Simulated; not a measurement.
## Nudged elastic band run: CH7NSSi

Input file:

```yaml
crystal:
  periodic: [false, false, false]
  atoms:
    - { symbol: C, position_ang: [-1.016967, 1.087871, -0.220502] }
    - { symbol: Si, position_ang: [0.034827, -0.430966, 0.133035] }
    - { symbol: "N", position_ang: [1.566081, 0.129223, 0.735383] }
    - { symbol: S, position_ang: [0.53019, -1.579581, -1.643723] }
    - { symbol: H, position_ang: [-1.988219, 0.790451, -0.664097] }
    - { symbol: H, position_ang: [-1.229413, 1.655211, 0.710287] }
    - { symbol: H, position_ang: [-0.5013, 1.761843, -0.933677] }
    - { symbol: H, position_ang: [-0.757815, -1.376041, 1.012096] }
    - { symbol: H, position_ang: [1.594051, 0.940015, 1.358295] }
    - { symbol: H, position_ang: [2.296594, -0.545043, 0.974453] }
    - { symbol: H, position_ang: [-0.462828, -2.489984, -1.44095] }
basis:
  gaussian: { orbitals: def2-SVP }
hamiltonian:
  xc: pbe
  dispersion: d4
neb:
  order_check: false
  images: 7
  f_tol: 0.05
  max_iterations: 60
  spring: 0.5
  final_atoms:
    - { symbol: C, position_ang: [-0.9251967, 0.92480002, 0.14848556] }
    - { symbol: Si, position_ang: [0.0478321, -0.39992317, 1.18506633] }
    - { symbol: "N", position_ang: [1.60448704, 0.38222456, 1.14830632] }
    - { symbol: S, position_ang: [0.10711451, -2.0431674, -1.40060455] }
    - { symbol: H, position_ang: [-1.84926895, 0.50206703, -0.2981861] }
    - { symbol: H, position_ang: [-1.2507782, 1.73217315, 0.84266601] }
    - { symbol: H, position_ang: [-0.33026416, 1.40272699, -0.6609491] }
    - { symbol: H, position_ang: [-0.54693872, -1.17242233, -2.22093441] }
    - { symbol: H, position_ang: [1.8645177, 1.21081894, 0.60204158] }
    - { symbol: H, position_ang: [2.40721485, -0.00423244, 1.65062329] }
    - { symbol: H, position_ang: [-1.06351848, -2.59206634, -0.97591495] }
  initial_path:
    images:
      - { positions_ang: [[-1.016967, 1.087871, -0.220502], [0.034827, -0.430966, 0.133035], [1.566081, 0.129223, 0.735383], [0.53019, -1.579581, -1.643723], [-1.988219, 0.790451, -0.664097], [-1.229413, 1.655211, 0.710287], [-0.5013, 1.761843, -0.933677], [-0.757815, -1.376041, 1.012096], [1.594051, 0.940015, 1.358295], [2.296594, -0.545043, 0.974453], [-0.462828, -2.489984, -1.44095]] }
      - { positions_ang: [[-1.01929007, 1.08544786, -0.24614229], [0.00858989, -0.3866815, 0.18327173], [1.5339486, 0.15955594, 0.7586153], [0.49156997, -1.61482342, -1.52226359], [-2.00382739, 0.78513197, -0.67148328], [-1.2321287, 1.72062825, 0.63536764], [-0.51468781, 1.72249048, -0.99796355], [-0.40060794, -1.46513898, 0.87797091], [1.55286902, 0.85654111, 1.47889001], [2.24381235, -0.549042, 0.95152945], [-0.59504692, -2.37111071, -1.42719233]] }
      - { positions_ang: [[-1.02161315, 1.08302472, -0.27178257], [-0.01764723, -0.34239701, 0.23350846], [1.50181621, 0.18988889, 0.7818476], [0.45294993, -1.65006584, -1.40080417], [-2.01943579, 0.77981294, -0.67886957], [-1.23484439, 1.78604551, 0.56044828], [-0.52807563, 1.68313795, -1.0622501], [-0.04340087, -1.55423696, 0.74384582], [1.51168705, 0.77306722, 1.59948501], [2.19103071, -0.55304101, 0.92860589], [-0.72726583, -2.25223742, -1.41343465]] }
      - { positions_ang: [[-1.02393622, 1.08060158, -0.29742286], [-0.04388434, -0.29811251, 0.28374519], [1.46968381, 0.22022183, 0.8050799], [0.4143299, -1.68530826, -1.27934476], [-2.03504418, 0.77449391, -0.68625585], [-1.23756009, 1.85146276, 0.48552892], [-0.54146344, 1.64378543, -1.12653665], [0.31380619, -1.64333494, 0.60972072], [1.47050507, 0.68959334, 1.72008002], [2.13824906, -0.55704001, 0.90568234], [-0.85948475, -2.13336412, -1.39967698]] }
      - { positions_ang: [[-1.0262593, 1.07817843, -0.32306314], [-0.07012146, -0.25382801, 0.33398192], [1.43755142, 0.25055478, 0.8283122], [0.37570986, -1.72055068, -1.15788534], [-2.05065258, 0.76917488, -0.69364213], [-1.24027579, 1.91688001, 0.41060956], [-0.55485126, 1.60443291, -1.1908232], [0.67101325, -1.73243292, 0.47559563], [1.42932309, 0.60611945, 1.84067502], [2.08546742, -0.56103902, 0.88275878], [-0.99170366, -2.01449083, -1.3859193]] }
      - { positions_ang: [[-1.00099365, 1.03983383, -0.20517597], [-0.04063307, -0.2903518, 0.54675302], [1.47928532, 0.28347222, 0.90831073], [0.30856103, -1.80120486, -1.21856514], [-2.00030667, 0.70239792, -0.59477812], [-1.24290139, 1.8707033, 0.51862367], [-0.49870448, 1.55400643, -1.05835467], [0.36652526, -1.59243027, -0.19853688], [1.53812174, 0.75729432, 1.53101666], [2.16590428, -0.42183737, 1.07472491], [-1.00965737, -2.15888471, -1.28341821]] }
      - { positions_ang: [[-0.975728, 1.00148923, -0.08728879], [-0.01114468, -0.32687559, 0.75952413], [1.52101923, 0.31638967, 0.98830926], [0.24141219, -1.88185904, -1.27924494], [-1.94996076, 0.63562096, -0.49591411], [-1.24552699, 1.82452658, 0.62663778], [-0.44255771, 1.50357995, -0.92588615], [0.06203727, -1.45242762, -0.87266939], [1.6469204, 0.90846919, 1.2213583], [2.24634114, -0.28263573, 1.26669104], [-1.02761107, -2.30327858, -1.18091713]] }
      - { positions_ang: [[-0.95046235, 0.96314462, 0.03059839], [0.01834371, -0.36339938, 0.97229523], [1.56275314, 0.34930711, 1.06830779], [0.17426335, -1.96251322, -1.33992474], [-1.89961486, 0.56884399, -0.3970501], [-1.2481526, 1.77834987, 0.73465189], [-0.38641094, 1.45315347, -0.79341762], [-0.24245073, -1.31242498, -1.5468019], [1.75571905, 1.05964406, 0.91169994], [2.32677799, -0.14343408, 1.45865716], [-1.04556478, -2.44767246, -1.07841604]] }
      - { positions_ang: [[-0.9251967, 0.92480002, 0.14848556], [0.0478321, -0.39992317, 1.18506633], [1.60448704, 0.38222456, 1.14830632], [0.10711451, -2.0431674, -1.40060455], [-1.84926895, 0.50206703, -0.2981861], [-1.2507782, 1.73217315, 0.84266601], [-0.33026416, 1.40272699, -0.6609491], [-0.54693872, -1.17242233, -2.22093441], [1.8645177, 1.21081894, 0.60204158], [2.40721485, -0.00423244, 1.65062329], [-1.06351848, -2.59206634, -0.97591495]] }
```

Command:

```bash
$ dft run input.yaml --threads 2 --pin off --max-ram 3072MiB --backend cpu --events-out ev --progress --plain --runs-dir out
```

Output, in part (warnings, iteration lines, the closing report on the highest movable image, with atoms numbered from 0):

```
NEB end point (image 0): max|allowed force component| = 1.435e-2 eV/Å (the criterion of neb.relax_end_points is 1.000e-2)
NEB end point (image 8): max|allowed force component| = 7.185e-3 eV/Å (the criterion of neb.relax_end_points is 1.000e-2)
NEB iter   1: max|band force component| = 1.363e2 eV/Å  barrier→ = 46.0147 eV  barrier← = 44.0362 eV  Δτ_max = 0.2000 Å  (280 SCF iters)
NEB iter   2: max|band force component| = 5.472e1 eV/Å  barrier→ = 16.9449 eV  barrier← = 14.9664 eV  Δτ_max = 0.2000 Å  (235 SCF iters)
NEB iter   3: max|band force component| = 3.032e1 eV/Å  barrier→ = 9.2106 eV  barrier← = 7.2322 eV  Δτ_max = 0.1998 Å  (223 SCF iters)
NEB iter   4: max|band force component| = 1.555e1 eV/Å  barrier→ = 4.6535 eV  barrier← = 2.6751 eV  Δτ_max = 0.2000 Å  (222 SCF iters)
NEB iter   5: max|band force component| = 7.825e0 eV/Å  barrier→ = 2.8874 eV  barrier← = 0.9089 eV  Δτ_max = 0.2000 Å  (211 SCF iters)
NEB iter   6: max|band force component| = 2.463e0 eV/Å  barrier→ = 2.4209 eV  barrier← = 0.4424 eV  Δτ_max = 0.2000 Å  (206 SCF iters)
NEB iter   7: max|band force component| = 4.631e0 eV/Å  barrier→ = 2.5368 eV  barrier← = 0.5583 eV  Δτ_max = 0.1004 Å  (208 SCF iters)
NEB iter   8: max|band force component| = 7.869e-1 eV/Å  barrier→ = 2.2851 eV  barrier← = 0.3066 eV  Δτ_max = 0.2000 Å  (201 SCF iters)
NEB iter   9: max|band force component| = 1.556e0 eV/Å  barrier→ = 2.4586 eV  barrier← = 0.4801 eV  Δτ_max = 0.1007 Å  (219 SCF iters)
NEB iter  10: max|band force component| = 6.800e-1 eV/Å  barrier→ = 2.3482 eV  barrier← = 0.3697 eV  Δτ_max = 0.2000 Å  (197 SCF iters)
NEB iter  11: max|band force component| = 8.299e-1 eV/Å  barrier→ = 2.1950 eV  barrier← = 0.2165 eV  Δτ_max = 0.0999 Å  (214 SCF iters)
NEB iter  12: max|band force component| = 8.996e-1 eV/Å  barrier→ = 2.0996 eV  barrier← = 0.1212 eV  Δτ_max = 0.0501 Å  (199 SCF iters)
NEB iter  13: max|band force component| = 4.997e-1 eV/Å  barrier→ = 2.0594 eV  barrier← = 0.0810 eV  CI = image 6  Δτ_max = 0.0500 Å  (198 SCF iters)
NEB iter  14: max|band force component| = 1.013e0 eV/Å  barrier→ = 2.1071 eV  barrier← = 0.1286 eV  CI = image 3  Δτ_max = 0.1002 Å  (201 SCF iters)
NEB iter  15: max|band force component| = 6.486e-1 eV/Å  barrier→ = 2.2062 eV  barrier← = 0.2277 eV  CI = image 3  Δτ_max = 0.2000 Å  (197 SCF iters)
NEB iter  16: max|band force component| = 5.482e-1 eV/Å  barrier→ = 2.2387 eV  barrier← = 0.2602 eV  CI = image 3  Δτ_max = 0.2000 Å  (206 SCF iters)
NEB iter  17: max|band force component| = 4.338e-1 eV/Å  barrier→ = 2.2445 eV  barrier← = 0.2660 eV  CI = image 3  Δτ_max = 0.2000 Å  (208 SCF iters)
NEB iter  18: max|band force component| = 2.782e-1 eV/Å  barrier→ = 2.2402 eV  barrier← = 0.2618 eV  CI = image 3  Δτ_max = 0.1988 Å  (201 SCF iters)
NEB iter  19: max|band force component| = 2.478e-1 eV/Å  barrier→ = 2.2349 eV  barrier← = 0.2564 eV  CI = image 3  Δτ_max = 0.1614 Å  (209 SCF iters)
NEB iter  20: max|band force component| = 1.988e-1 eV/Å  barrier→ = 2.2312 eV  barrier← = 0.2527 eV  CI = image 3  Δτ_max = 0.1551 Å  (204 SCF iters)
NEB iter  21: max|band force component| = 1.164e-1 eV/Å  barrier→ = 2.2304 eV  barrier← = 0.2519 eV  CI = image 3  Δτ_max = 0.1628 Å  (204 SCF iters)
NEB iter  22: max|band force component| = 9.727e-2 eV/Å  barrier→ = 2.2302 eV  barrier← = 0.2517 eV  CI = image 3  Δτ_max = 0.1894 Å  (206 SCF iters)
NEB iter  23: max|band force component| = 1.293e-1 eV/Å  barrier→ = 2.2300 eV  barrier← = 0.2515 eV  CI = image 3  Δτ_max = 0.0959 Å  (205 SCF iters)
NEB iter  24: max|band force component| = 1.206e-1 eV/Å  barrier→ = 2.2300 eV  barrier← = 0.2515 eV  CI = image 3  Δτ_max = 0.0959 Å  (197 SCF iters)
NEB iter  25: max|band force component| = 1.307e-1 eV/Å  barrier→ = 2.2299 eV  barrier← = 0.2515 eV  CI = image 3  Δτ_max = 0.0480 Å  (192 SCF iters)
NEB iter  26: max|band force component| = 9.578e-2 eV/Å  barrier→ = 2.2299 eV  barrier← = 0.2515 eV  CI = image 3  Δτ_max = 0.0481 Å  (179 SCF iters)
NEB iter  27: max|band force component| = 6.624e-2 eV/Å  barrier→ = 2.2299 eV  barrier← = 0.2514 eV  CI = image 3  Δτ_max = 0.0482 Å  (180 SCF iters)
NEB iter  28: max|band force component| = 4.231e-2 eV/Å  barrier→ = 2.2299 eV  barrier← = 0.2514 eV  CI = image 3  Δτ_max = 0.0000 Å  (381 SCF iters)
Total energy: -21333.81385268 eV, -784.0031985077 hartree
Atom 0 at    -1.034071     0.968169    -0.136861 Å, force    -0.000382     0.000459    -0.000003 eV/Å
Atom 1 at    -0.038988    -0.392082     0.733405 Å, force    -0.000137     0.000174     0.000332 eV/Å
Atom 2 at     1.489667     0.301744     1.133899 Å, force    -0.001644    -0.000829    -0.000634 eV/Å
Atom 3 at     0.352835    -1.876642    -1.499768 Å, force     0.000422    -0.000151     0.000032 eV/Å
Atom 4 at    -1.959151     0.555270    -0.585317 Å, force     0.000026    -0.000165    -0.000020 eV/Å
Atom 5 at    -1.327685     1.745536     0.599608 Å, force     0.000195    -0.000174     0.000001 eV/Å
Atom 6 at    -0.440829     1.446101    -0.943865 Å, force     0.000085     0.000023     0.000002 eV/Å
Atom 7 at    -0.077507    -1.929344     0.171767 Å, force     0.000091    -0.000208    -0.000149 eV/Å
Atom 8 at     1.885147     1.122001     0.665493 Å, force     0.000912     0.000510     0.000036 eV/Å
Atom 9 at     2.193119    -0.215149     1.664188 Å, force     0.000597     0.000156     0.000194 eV/Å
Atom 10 at    -0.977336    -1.782606    -1.781948 Å, force    -0.000167     0.000206     0.000209 eV/Å
Dipole moment:     0.054019     0.417729     0.217182 e Å
```

It converged. The profile has 2 maxima (images 3, 6) with wells between them (image 5): this band takes more than one step, which may be the mechanism or a detour left from its start path. A structure lower than the first end lies on the path between it and the top, so the climb from that side starts below the end, which may itself be a saddle point or a shallow side well. Neighbouring images differ by up to 1.9 eV, so the band resolves the path poorly. Another band between the same ends (7 images) ends at a top of the same energy, where a vibrational analysis finds 1 clearly imaginary mode. The orbitals stay closed-shell, which can raise the energy where a bond breaks towards radicals; this wasn't checked here.

Final band (atoms are numbered from 1 in the order of the input):

| image | path coordinate (Å) | energy (eV) | Si2–S4 (Å) | Si2–H8 (Å) | S4–H8 (Å) |
| --- | --- | --- | --- | --- | --- |
| 0 | 0.00 | 0.00 | 2.17 | 1.51 | 2.96 |
| 1 | 0.98 | -0.01 | 2.19 | 1.51 | 2.99 |
| 2 | 1.96 | 0.38 | 2.24 | 1.48 | 2.63 |
| 3 | 2.94 | 2.23 | 2.71 | 1.64 | 1.73 |
| 4 | 5.10 | 2.00 | 3.56 | 2.44 | 1.38 |
| 5 | 7.31 | 1.99 | 3.38 | 3.03 | 1.36 |
| 6 | 9.51 | 2.02 | 4.33 | 3.20 | 1.37 |
| 7 | 11.72 | 1.99 | 3.11 | 3.21 | 1.36 |
| 8 | 13.91 | 1.98 | 3.06 | 3.54 | 1.36 |

Time of the run: 4.6 min on 2 threads of Arm Neoverse V2 (shared host), peak memory 0.14 GiB.
